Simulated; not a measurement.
Consider the substitution at a C–Al bond: `C=[CH][Al]([OH])[OH]` + `N[SiH2]S` → `C=CN[SiH2]S` + `[OH][AlH][OH]`.

Isolated molecules relaxed with PBE0-D4/def2-TZVP; ΔE leaves out vibrations. CCSD(T)/CBS is the MP2 limit (def2-TZVPP, def2-QZVPP) plus CCSD(T) − MP2 in def2-TZVPP, frozen cores. This one scheme is used for every species. Functionals use def2-TZVPP. Each species was taken in one conformer, which may not be the lowest.

```tsv
level	ΔE (kcal/mol)
PBE-D4	7.0
r2SCAN-D4	8.5
ωB97X-V	8.6
PBE	7.3
```

**Question.** What does CCSD(T)/CBS give? (An estimate is asked.)

**Answer.** The program gave: +10.6 kcal/mol. The listed levels differ from it by -3.6, -2.1, -2.0, -3.3 kcal/mol.

Largest T1 diagnostic among the species: 0.013.

From PBE to PBE0 (25 % exact exchange), in def2-TZVPP and without D4, ΔE moves by +0.9 kcal/mol.

CCSD(T)/CBS has its own doubt, a few kJ/mol and more with outer-core shells, so smaller differences from it don't rank the levels.

Wall times of runs on species here: PBE0-D4/def2-TZVP vibrational analysis (3 runs), 11 s to 3.3 min each. They ran on 2 to 4 threads of Arm Neoverse V1 or Intel Xeon 6975P-C (where recorded). Some shared hosts; development build.
